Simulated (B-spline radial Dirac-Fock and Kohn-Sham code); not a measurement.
# Binding energies of Es¹²⁺

System: einsteinium as Es¹²⁺, [Xe] 4f14 5d10 5f5 6s2 6p2; nuclear rms radius 5.8505 fm (A = 252).

Calculated with a radial B-spline solver, using ΔSCF Dirac-Fock with Breit, self-energy and vacuum polarisation, finite nucleus, configuration average. Correlation energy is missing from these numbers. Energies are counted from the vacuum level.

All terms are in eV, carry their sign (relaxation lowers the binding energy) and add up to the binding energy; ⟨r⟩ is the mean radius of the orbital in the initial state.

```csv
subshell,−ε (Koopmans),relaxation,Gaunt,retardation,self-energy,vacuum polarisation,binding energy,⟨r⟩ (bohr)
K (1s),139686.0,-106.87,-689.45,67.18,-463.35,129.65,138623.1,0.012
L1 (2s),27223.7,-61.84,-87.46,7.02,-79.87,21.85,27023.4,0.050
L2 (2p1/2),26303.6,-68.30,-146.36,13.01,-10.15,3.37,26095.2,0.040
L3 (2p3/2),20749.3,-60.54,-88.79,22.09,-7.44,-0.62,20614.0,0.052
M1 (3s),7284.3,-33.31,-17.97,1.51,-18.77,5.18,7220.9,0.131
M2 (3p1/2),6863.5,-35.14,-29.72,2.10,-2.89,0.89,6798.7,0.123
M3 (3p3/2),5547.4,-30.90,-17.51,4.59,-2.03,-0.20,5501.3,0.143
M4 (3d3/2),4896.9,-34.90,-13.21,1.34,1.12,-0.22,4851.1,0.123
M5 (3d5/2),4643.9,-33.56,-9.35,1.46,0.50,-0.21,4602.8,0.129
N1 (4s),2140.2,-13.85,-4.37,0.38,-5.13,1.43,2118.7,0.284
N2 (4p1/2),1944.7,-14.13,-7.29,0.49,-0.69,0.23,1923.3,0.281
N3 (4p3/2),1584.5,-12.00,-3.87,1.15,-0.47,-0.07,1569.3,0.318
N4 (4d3/2),1276.9,-12.43,-2.36,0.20,0.35,-0.07,1262.6,0.312
N5 (4d5/2),1212.2,-11.83,-1.41,0.24,0.20,-0.07,1199.3,0.323
N6 (4f5/2),806.5,-12.99,-0.12,-0.10,0.33,-0.06,793.5,0.307
N7 (4f7/2),788.9,-12.66,0.31,-0.09,0.27,-0.06,776.6,0.312
O1 (5s),668.8,-4.11,-1.08,0.09,-1.36,0.38,662.7,0.579
O2 (5p1/2),585.5,-3.97,-1.75,0.11,-0.14,0.05,579.8,0.597
O3 (5p3/2),492.0,-3.08,-0.86,0.28,-0.09,-0.03,488.3,0.670
O4 (5d3/2),365.9,-2.66,-0.39,0.03,0.11,-0.02,363.0,0.722
O5 (5d5/2),351.3,-2.43,-0.18,0.04,0.07,-0.02,348.8,0.746
"O6,7 (5f)",211.3,-1.51,0.13,-0.02,0.07,-0.01,210.0,0.906
P1 (6s),250.9,-0.61,-0.29,0.02,-0.38,0.11,249.8,1.147
"P2,3 (6p)",206.8,-0.39,-0.30,0.06,-0.02,0.00,206.1,1.346
```

For the deepest level, K (1s), the Breit terms make up -0.449 % of the binding energy, QED -0.241 % and orbital relaxation -0.077 %.

Spin-orbit splittings: 2p 5481.2 eV, 3p 1297.4 eV, 3d 248.3 eV, 4p 354.0 eV, 4d 63.25 eV, 4f 16.91 eV, 5p 91.59 eV, 5d 14.19 eV.

Going to the tabulated ground configuration of the next ion removes an electron from O6,7 (5f), computed at 210.0 eV. NIST lists 231 ± 11 eV as the ionisation energy of this species (theoretical), +21.01 eV from the computed value. Where a p, d or f shell is open in either ion the computed value averages over both j values and all terms, while the table refers to the lowest levels; that difference holds spin-orbit splitting (largest in heavy or highly charged ions), term energies where several electrons share open shells, and correlation, and it can reach 10 % or more.
